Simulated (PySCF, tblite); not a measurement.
Isomers of C7H7F2 (doublet state). Computed values, GFN2-xTB/tblite, gas phase, harmonic and unscaled. Against measured fundamentals such values can be off by several per cent, at times by over 20. One conformer each. Open shells enter through the occupations alone, without spin polarisation, and single modes of such species can be off by tens of per cent.

Electronic energies: B3LYP/pcH-1 single points on the GFN2-xTB geometries (PySCF, gas phase).

| SMILES | electronic energy, lowest = 0 (kJ/mol) |
| --- | --- |
| C=C(/[C]=C\F)/C(C)=C/F | 97.0 |
| [H]/[C]=C\[C@]1(F)CC=C1CF | 194.0 |
| C=C(F)/C=C(C)\[C]=C/F | 55.3 |
| [CH2]C(=C/C(=C)F)/C=C/F | 0.0 |
| C#C[C@]1(F)CC[C]1CF | 178.2 |

Task: How do GFN2-xTB zero-point energies change the relative energies?

Result: 
| SMILES | ZPE (kJ/mol) | of it from modes above 1550 cm⁻¹ | electronic (kJ/mol) | with ZPE, lowest = 0 (kJ/mol) | lowest mode (cm⁻¹) | rings |
| --- | --- | --- | --- | --- | --- | --- |
| [CH2]C(=C/C(=C)F)/C=C/F | 300.4 | 150.3 | 0.0 | 0.0 | 51 | 0 |
| C=C(F)/C=C(C)\[C]=C/F | 299.2 | 140.7 | 55.3 | 54.1 | 53 | 0 |
| C=C(/[C]=C\F)/C(C)=C/F | 299.0 | 150.2 | 97.0 | 95.7 | 17i | 0 |
| C#C[C@]1(F)CC[C]1CF | 301.3 | 139.8 | 178.2 | 179.1 | 28 | 1 |
| [H]/[C]=C\[C@]1(F)CC=C1CF | 301.3 | 147.7 | 194.0 | 194.9 | 22 | 1 |

The zero-point energies span 2.3 kJ/mol, from `C=C(/[C]=C\F)/C(C)=C/F` to `[H]/[C]=C\[C@]1(F)CC=C1CF`. Slightly imaginary modes are left out of the zero-point energy: `C=C(/[C]=C\F)/C(C)=C/F` 17.0i cm⁻¹. The order is unchanged.

Task: And how do the electronic energies of GFN2-xTB itself compare?

Result: `[CH2]C(=C/C(=C)F)/C=C/F` 0.0; `C=C(F)/C=C(C)\[C]=C/F` 25.3; `C=C(/[C]=C\F)/C(C)=C/F` 70.1; `C#C[C@]1(F)CC[C]1CF` 90.8; `[H]/[C]=C\[C@]1(F)CC=C1CF` 145.5 kJ/mol, lowest = 0. Against the energies above, taken from the same isomer `[CH2]C(=C/C(=C)F)/C=C/F`, the largest difference is 87.4 kJ/mol.

Task: What do entropy and thermal enthalpy add at 298.15 K and 1 bar (rigid rotor, harmonic oscillator, one conformer each)?

Result: 
```json
{"SMILES": "[CH2]C(=C/C(=C)F)/C=C/F", "point group": "C1", "symmetry number": "1", "S (J/(mol K))": "409.6", "H − H(0) (kJ/mol)": "27.61", "ZPE + H − H(0) − TS (kJ/mol)": "205.8"}
{"SMILES": "C=C(F)/C=C(C)\\[C]=C/F", "point group": "C1", "symmetry number": "1", "S (J/(mol K))": "424.8", "H − H(0) (kJ/mol)": "29.39", "ZPE + H − H(0) − TS (kJ/mol)": "201.9"}
{"SMILES": "C#C[C@]1(F)CC[C]1CF", "point group": "C1", "symmetry number": "1", "S (J/(mol K))": "418.6", "H − H(0) (kJ/mol)": "27.91", "ZPE + H − H(0) − TS (kJ/mol)": "204.4"}
```

S holds R ln(2S + 1) for the spin.

Not tabulated: `C=C(/[C]=C\F)/C(C)=C/F` (lowest mode only 17i cm⁻¹); `[H]/[C]=C\[C@]1(F)CC=C1CF` (lowest mode only 22 cm⁻¹).

Wall-clock times with 16 atoms in the input, where recorded: PySCF (5 runs), 74 s to 2.3 min each. They ran on one thread of Arm Neoverse V1 or Arm Neoverse V2 (where recorded). Each time covers all that its run computed. Some hosts were shared with other jobs, which can slow a run.
